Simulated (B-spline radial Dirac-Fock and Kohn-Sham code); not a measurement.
U⁴⁺: N4-O23O23 lines in intermediate coupling

System: U⁴⁺, configuration 1s2 2s2 2p6 3s2 3p6 3d10 4s2 4p6 4d10 4f14 5s2 5p6 5d10 5f2 6s2 6p6.

Model: ΔSCF Dirac-Fock with Breit, self-energy and vacuum polarisation, finite nucleus, configuration average. Program: a radial finite-basis atomic code. The two-hole levels come from diagonalising the Coulomb interaction among the jj configurations; intensities are independent-particle Coulomb rates. Kinetic energies are from the vacuum level. Electron correlation is not included. Open outer shells are spectators and are not coupled to the holes.

```
kinetic energy (eV)  J  leading jj holes (weight)  leading LS term (weight)  intensity (%)
              191.5  0                O2O2 (1.00)                ³P0 (0.62)           12.7
              247.5  2                O2O3 (1.00)                ¹D2 (0.70)           65.7
              250.3  1                O2O3 (1.00)                ³P1 (1.00)            1.0
              298.7  0                O3O3 (1.00)                ¹S0 (0.62)            0.7
              304.0  2                O3O3 (1.00)                ³P2 (0.70)           19.9
```

The strongest line, by its leading LS label ¹D2, lies at 247.5 eV. The mean weight of the leading component is 1.00 in jj and 0.73 in LS coupling, so jj labels describe these levels better.

Values without a named source are computed, but for edge energies of neutral atoms, which are taken from tables.
